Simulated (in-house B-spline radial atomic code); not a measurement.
**Ionising Fm with different functionals**

Computed with a radial B-spline atomic code at the basis-set limit: scalar-relativistic (spin-free X2C) Hamiltonian, Fermi nucleus of rms radius 5.88517 fm, spin-polarised at highest spin, spherical fractional occupations for the functionals, the average over the highest-spin determinants for Hartree-Fock. The ionisation energy is the difference of two self-consistent energies, [Rn] 5f12 7s2 → [Rn] 5f12 7s1, without Breit or QED terms; ε is the level of the shell that loses the electron (its least bound occupied spin orbital). There is no spin-orbit coupling in this Hamiltonian.

Hybrids are left out here: with spherical fractional occupations of an open shell their exact exchange keeps a self-interaction that integer-occupation calculations don't have.

| method | rung | ΔSCF (eV) | -ε(7s) (eV) |
| --- | --- | --- | --- |
| Hartree-Fock | Hartree-Fock | 5.25 | 5.46 |
| LDA VWN5 | LDA | 6.72 | 4.18 |
| LDA PW92 | LDA | 6.73 | 4.18 |
| LDA exchange-only | LDA | 5.64 | 3.32 |
| PBE | GGA | 6.45 | 3.98 |
| PBEsol | GGA | 6.43 | 4.01 |
| BLYP | GGA | 6.52 | 3.91 |
| RPBE | GGA | 6.37 | 3.89 |
| PW91 | GGA | 6.49 | 4.02 |
| BP86 | GGA | 6.61 | 4.15 |
| AM05 | GGA | 6.37 | 3.94 |
| OLYP | GGA | 6.21 | 3.63 |
| TPSS | meta-GGA | 6.24 | 3.90 |
| SCAN | meta-GGA | ? | ? |
| r2SCAN | meta-GGA | ? | ? |
| M06-L | meta-GGA | 6.47 | 4.05 |
| revTPSS | meta-GGA | 6.26 | 3.95 |

**Question.** What does r2SCAN give?

**Answer.** ΔSCF 6.21 eV, and -ε(7s) = 4.07 eV.

**Question.** What does SCAN give?

**Answer.** ΔSCF 6.38 eV, and -ε(7s) = 4.16 eV.

**Question.** How do they compare with the NIST value?

**Answer.** NIST lists 6.50 eV ± 0.07 (semi-empirical, ground level to ground level). Errors run from -1.25 to +0.23 eV; PW91 is closest (-0.01 eV), though others lie within the uncertainty of it, and part of that can be cancellation, since the calculations leave out spin-orbit coupling, Breit-QED terms, multiplet and fine-structure energies. Hartree-Fock also lacks correlation.

Time and hardware: 17 timed runs behind this took 0.51 to 2 s of wall time each (median 0.57 s), on one thread (processor not recorded).
